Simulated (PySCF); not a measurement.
## Bk⁺ (berkelium, charge +1): LDA calculation

Configuration: [Rn] 5f8 7s1 7p1, one real determinant (an excited configuration). All numbers are calculated (PySCF 2.14, scalar relativity by spin-free X2C-1e, in cc-pVDZ-X2C (9s8p6d4f1g, 100 functions)).

* Total energy: -32060.23 hartree
* One-electron energy: -43420.03 hartree
* Hartree (Coulomb) energy: 11879.53 hartree
* Exchange-correlation energy: -519.74 hartree
* ⟨S²⟩: 20.0013
* ⟨L²⟩: 14.014
* Sum of ⟨r⟩: 55.95 bohr
* Sum of ⟨r²⟩: 85.68 bohr²
* Traceless quadrupole moment −½Σ⟨3z² − r²⟩ along its main axis: -8.46 e·bohr²
* Langevin diamagnetic susceptibility: -67.9 ×10⁻⁶ cm³/mol

| shell | electrons | mean orbital energy (eV) | spread (eV) | rms radius, mean of both spins (bohr) |
| --- | --- | --- | --- | --- |
| 1s α | 1 | -131204.5 | 0 | 0.0141 |
| 1s β | 1 | -131204.5 | 0 | 0.0141 |
| 2s α | 1 | -25043.1 | 0 | 0.0570 |
| 2s β | 1 | -25043.1 | 0 | 0.0570 |
| 2p α | 3 | -20639.2 | 0.112 | 0.0545 |
| 2p β | 3 | -20639.1 | 0.097 | 0.0545 |
| 3s α | 1 | -6442.2 | 0 | 0.146 |
| 3s β | 1 | -6441.5 | 0 | 0.146 |
| 3p α | 3 | -5228.3 | 0.554 | 0.152 |
| 3p β | 3 | -5227.5 | 0.423 | 0.152 |
| 3d α | 5 | -4165.8 | 0.446 | 0.140 |
| 3d β | 5 | -4165.2 | 0.361 | 0.140 |
| 4s α | 1 | -1700.8 | 0 | 0.313 |
| 4s β | 1 | -1700.2 | 0 | 0.313 |
| 4p α | 3 | -1301.8 | 0.861 | 0.338 |
| 4p β | 3 | -1301.3 | 0.767 | 0.338 |
| 4d α | 5 | -902.68 | 0.804 | 0.354 |
| 4d β | 5 | -902.08 | 0.723 | 0.354 |
| 4f α | 7 | -503.88 | 1.000 | 0.347 |
| 4f β | 7 | -503.08 | 0.784 | 0.347 |
| 5s α | 1 | -398.03 | 0 | 0.637 |
| 5s β | 1 | -395.59 | 0 | 0.637 |
| 5p α | 3 | -270.14 | 1.738 | 0.717 |
| 5p β | 3 | -267.16 | 1.202 | 0.717 |
| 5d α | 5 | -136.69 | 1.547 | 0.841 |
| 5d β | 5 | -133.22 | 1.058 | 0.841 |
| 6s α | 1 | -68.473 | 0 | 1.40 |
| 6s β | 1 | -65.321 | 0 | 1.40 |
| 6p α | 3 | -37.466 | 0.887 | 1.73 |
| 6p β | 3 | -35.013 | 0.390 | 1.73 |
| 5f α | 7 | -18.475 | 1.713 | 1.29 |
| 5f β | 1 | -14.830 | 0 | 1.29 |
| 7s α | 1 | -12.165 | 0 | 3.68 |
| 7p α | 1 | -7.341 | 0 | 4.66 |

⟨L²⟩ = 14.01 against 20 for a pure G term, so this real determinant mixes terms. Spin-orbit coupling, absent here, splits the open shell strongly.

Densities and radii are taken from the X2C orbitals without a picture-change correction, which distorts them close to the nucleus.
